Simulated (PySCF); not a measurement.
C$_{2}$H$_{6}$ClFOSi, singlet, at a GFN2-xTB geometry; M062X/6-31G, IEF-PCM(chloroform) (PySCF).

PySCF was given this input:
```python
from pyscf import gto, scf, dft, solvent

mol = gto.M(
    atom='''
C     1.876205   -1.452508    0.666399
O     0.970498   -0.430240    0.979899
Si   -0.324486    0.129686    0.203139
C    -1.850758   -0.986188    0.232475
F    -0.613938    1.441032    1.080925
Cl    0.135996    0.711130   -1.665782
H     1.404064   -2.429936    0.784721
H     2.236893   -1.351875   -0.359176
H     2.715344   -1.370037    1.356702
H    -2.722997   -0.470141   -0.157855
H    -2.079894   -1.291597    1.249795
H    -1.713754   -1.886428   -0.360595
''',
    basis='6-31g',
    charge=0,
    spin=0,
    verbose=4,
)

mf = dft.RKS(mol)
mf.xc = 'm062x'
mf = mf.PCM()
mf.with_solvent.method = 'IEF-PCM'
mf.with_solvent.eps = 4.7113
mf.with_solvent.lebedev_order = 11
mf.kernel()
```

The log (banner, timings and long lists left out):

```
PySCF version 2.14.0

[INPUT] verbose = 4
[INPUT] num. atoms = 12
[INPUT] num. electrons = 66
[INPUT] charge = 0
[INPUT] spin (= nelec alpha-beta = 2S) = 0
[INPUT] symmetry False subgroup None
[INPUT] Mole.unit = angstrom
[INPUT] Symbol           X                Y                Z      unit          X                Y                Z       unit  Magmom
[INPUT]  1 C      1.876205000000  -1.452508000000   0.666399000000 AA    3.545513603540  -2.744842313740   1.259311599684 Bohr   0.0
[INPUT]  2 O      0.970498000000  -0.430240000000   0.979899000000 AA    1.833975424438  -0.813035767833   1.851740739735 Bohr   0.0
[INPUT]  3 Si    -0.324486000000   0.129686000000   0.203139000000 AA   -0.613189671256   0.245071022190   0.383877075218 Bohr   0.0
[INPUT]  4 C     -1.850758000000  -0.986188000000   0.232475000000 AA   -3.497425742848  -1.863625227333   0.439314080808 Bohr   0.0
[INPUT]  5 F     -0.613938000000   1.441032000000   1.080925000000 AA   -1.160174677463   2.723155816734   2.042652211195 Bohr   0.0
[INPUT]  6 Cl     0.135996000000   0.711130000000  -1.665782000000 AA    0.256995194036   1.343840938962  -3.147871763230 Bohr   0.0
[INPUT]  7 H      1.404064000000  -2.429936000000   0.784721000000 AA    2.653296421361  -4.591913540221   1.482907774195 Bohr   0.0
[INPUT]  8 H      2.236893000000  -1.351875000000  -0.359176000000 AA    4.227115139957  -2.554673504646  -0.678744270517 Bohr   0.0
[INPUT]  9 H      2.715344000000  -1.370037000000   1.356702000000 AA    5.131256493981  -2.588994710521   2.563795212650 Bohr   0.0
[INPUT] 10 H     -2.722997000000  -0.470141000000  -0.157855000000 AA   -5.145718568012  -0.888437729929  -0.298302717393 Bohr   0.0
[INPUT] 11 H     -2.079894000000  -1.291597000000   1.249795000000 AA   -3.930430028126  -2.440764593310   2.361770261851 Bohr   0.0
[INPUT] 12 H     -1.713754000000  -1.886428000000  -0.360595000000 AA   -3.238525704878  -3.564832273711  -0.681425791888 Bohr   0.0

nuclear repulsion = 401.137436951447
number of shells = 46
number of NR pGTOs = 204
number of NR cGTOs = 74
basis = 6-31g
ecp = {}

******** <class 'pyscf.solvent._attach_solvent.PCMRKS'> ********
method = PCMRKS
initial guess = minao
damping factor = 0
level_shift factor = 0
DIIS = <class 'pyscf.scf.diis.CDIIS'>
diis_start_cycle = 1
diis_space = 8
diis_damp = 0
SCF conv_tol = 1e-09
SCF conv_tol_grad = None
SCF max_cycles = 50
direct_scf = True
direct_scf_tol = 1e-13
XC library pyscf.dft.libxc version 7.1.2
    S. Lehtola, C. Steigemann, M. J. T. Oliveira, and M. A. L. Marques,  SoftwareX 7, 1–5 (2018)
XC functionals = m062x
    Y. Zhao and D. G. Truhlar,  Theor. Chem. Acc. 120, 215 (2008)
    Y. Zhao and D. G. Truhlar,  Theor. Chem. Acc. 120, 215 (2008)
radial grids:
    Treutler-Ahlrichs [JCP 102, 346 (1995); DOI:10.1063/1.469408] (M4) radial grids

becke partition: Becke, JCP 88, 2547 (1988); DOI:10.1063/1.454033
pruning grids: <function nwchem_prune>
grids dens level: 3
symmetrized grids: False
atomic radii adjust function: <function treutler_atomic_radii_adjust>
small_rho_cutoff = 0
******** <class 'pyscf.solvent.pcm.PCM'> (In testing) ********

WARN: PCM is an experimental feature. It is still in testing.
Features and APIs may be changed in the future.

lebedev_order = 11 (50 grids per sphere)
eps = 4.7113
frozen = False
Set gradient conv threshold to 3.16228e-05
Initial guess from minao.
tot grids = 153488
PCM E_diel = -0.000390960429118295
Solvent Energy = -0.000390960429118295
init E= -1005.20553704049
  HOMO = -0.352725458366073  LUMO = 0.0220733617050726  gap/eV = 10.19880
PCM E_diel = -0.0139172590319933
Solvent Energy = -0.0139172590319933
cycle= 1 E= -1004.29872445419  delta_E= 0.907  |g|= 0.709  |ddm|= 3.05
  HOMO = -0.301646877437403  LUMO = 0.0596489958969513  gap/eV = 9.83136
PCM E_diel = -0.00645430024796187
Solvent Energy = -0.00645430024796187
cycle= 2 E= -1004.30206942845  delta_E= -0.00334  |g|= 0.782  |ddm|= 1.39
  HOMO = -0.377193450877973  LUMO = 0.0574284909574037  gap/eV = 11.82667
PCM E_diel = -0.00950401387872476
Solvent Energy = -0.00950401387872476
cycle= 3 E= -1004.40856913143  delta_E= -0.106  |g|= 0.0662  |ddm|= 0.642
  HOMO = -0.368031641472992  LUMO = 0.0628511101539753  gap/eV = 11.72492
PCM E_diel = -0.00929635183265962
Solvent Energy = -0.00929635183265962
cycle= 4 E= -1004.40957318017  delta_E= -0.001  |g|= 0.0251  |ddm|= 0.0992
  HOMO = -0.369257920702645  LUMO = 0.0645235237527715  gap/eV = 11.80379
PCM E_diel = -0.00928377213147795
Solvent Energy = -0.00928377213147795
cycle= 5 E= -1004.40970909461  delta_E= -0.000136  |g|= 0.00692  |ddm|= 0.0258
  HOMO = -0.369134917952586  LUMO = 0.0643999992809956  gap/eV = 11.79709
PCM E_diel = -0.00928559652521486
Solvent Energy = -0.00928559652521486
cycle= 6 E= -1004.40971829159  delta_E= -9.2e-06  |g|= 0.00159  |ddm|= 0.00773
  HOMO = -0.369398195654476  LUMO = 0.0641454667071526  gap/eV = 11.79732
PCM E_diel = -0.00928309797006655
Solvent Energy = -0.00928309797006655
cycle= 7 E= -1004.409718888  delta_E= -5.96e-07  |g|= 0.000379  |ddm|= 0.00209
  HOMO = -0.369347926733109  LUMO = 0.0641998121422926  gap/eV = 11.79743
PCM E_diel = -0.00928359707657975
Solvent Energy = -0.00928359707657975
cycle= 8 E= -1004.4097189272  delta_E= -3.92e-08  |g|= 0.000129  |ddm|= 0.00059
  HOMO = -0.369348415155009  LUMO = 0.0642078494045786  gap/eV = 11.79767
PCM E_diel = -0.00928291930906943
Solvent Energy = -0.00928291930906943
cycle= 9 E= -1004.40971893226  delta_E= -5.07e-09  |g|= 2.38e-05  |ddm|= 0.000186
  HOMO = -0.36934847595163  LUMO = 0.0642063467562517  gap/eV = 11.79763
PCM E_diel = -0.00928287666809789
Solvent Energy = -0.00928287666809789
cycle= 10 E= -1004.4097189325  delta_E= -2.36e-10  |g|= 2.6e-06  |ddm|= 4.94e-05
  HOMO = -0.369348701687765  LUMO = 0.0642063509083697  gap/eV = 11.79763
PCM E_diel = -0.0092828668466653
Solvent Energy = -0.0092828668466653
Extra cycle  E= -1004.4097189325  delta_E= -5.68e-12  |g|= 1.65e-06  |ddm|= 5.49e-06
converged SCF energy = -1004.4097189325
```
